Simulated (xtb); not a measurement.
xtb input:

```bash
xtb mol.xyz --gfn 2 --sp --chrg 1 --uhf 0
```
mol.xyz:
```
4

Ge     0.22730056    -0.19776560    -0.01407944
F      0.78367187     1.44501103     0.01262969
F     -0.84716950    -0.33099937    -1.36934336
F     -0.74468214    -0.41084510     1.40677390
```

Task: Predict the final energy.

Result: -15.61073 Eh (GFN2-xTB).

This state (charge 1, singlet) is run at the relaxed geometry of the species with charge 0 and multiplicity 2.
